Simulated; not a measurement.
The numbers below are computed, except where a source is named.
Coherent X-ray form factor from a spherical all-electron density. Code: a radial shooting solver on a logarithmic mesh with Libxc functionals. Model: scalar-relativistic Kohn-Sham, LB94 model potential, spin-polarised, spherical densities, finite nucleus; Fermi nuclear charge, rms radius of each element as measured or else 0.836 A^(1/3) + 0.57 fm.

sin(theta)/lambda (1/angstrom),f0 (electrons)
0.05,81.357
0.1,79.525
0.15,76.759
0.2,73.392
0.25,69.742
0.3,66.056
0.4,59.122
0.5,53.067
0.6,47.878
0.8,39.637
1,33.409
1.25,27.288
1.5,22.516
2,16.562

The species is in the configuration that NIST lists as its ground one. Which atom or ion scatters so?

Answer. The radium ion Ra6+, [Hg] 6p2. Extrapolating in s^2 from the first two rows gives f0(0) = 82.0, near the electron count 82; among species with that count, the fall with angle is slower the higher Z, and the table is that of Z = 88; from so few rows the species is fixed only to a neighbour or two.

The run behind this took 0.49 s of wall time on one thread (processor not recorded).
